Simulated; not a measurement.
Consider the ligand exchange at the Si–Cl bond: `C=C[SiH](Cl)S[SiH2]Cl` + H–F → `C=C[SiH](F)S[SiH2]Cl` + HCl.

Gas-phase electronic energies from the program, PBE0-D4/def2-TZVP geometries. CCSD(T)/CBS adds triple-zeta CCSD(T) − MP2 to the extrapolated MP2 energy (def2 sets, frozen cores). This one scheme is used for every species. DFT in def2-TZVPP. B3LYP here is the variant with VWN-RPA as its local correlation; programs differ in this. One conformer a species, not always the lowest.

Task: Is it downhill or uphill in electronic energy at CCSD(T)/CBS, and by how much? (Estimate.)

Result: The calculation gave: Downhill: ΔE = -0.37 eV.

Task: What do these levels give: B2PLYP, PBE, r2SCAN, PBE0, B3LYP, CCSD/def2-TZVPP? (Estimate.)

Result: Computed: B2PLYP -0.47, PBE -0.39, r2SCAN -0.45, PBE0 -0.38, B3LYP -0.53, CCSD/def2-TZVPP -0.46 eV.

Largest T1 diagnostic among the species: 0.011.

In def2-TZVPP, CCSD(T) changes the Hartree–Fock value by +0.17 eV (the triples alone add +0.04 eV) and MP2 changes it by +0.26 eV. The D4 term adds +0.11 eV with B3LYP and +0.06 eV with PBE0; it sums over pairs of atoms, weighted by their polarisabilities, and B3LYP, whose exchange is more repulsive, gets the larger term.

Wall times of runs on species here: PBE0-D4/def2-TZVP relaxation (4 runs), 0.65 to 56 s each. They ran on 2 threads of AMD EPYC 7R13 (where recorded), plus one NVIDIA H100 GPU for 2 of the runs. Some shared hosts and GPUs; development build.
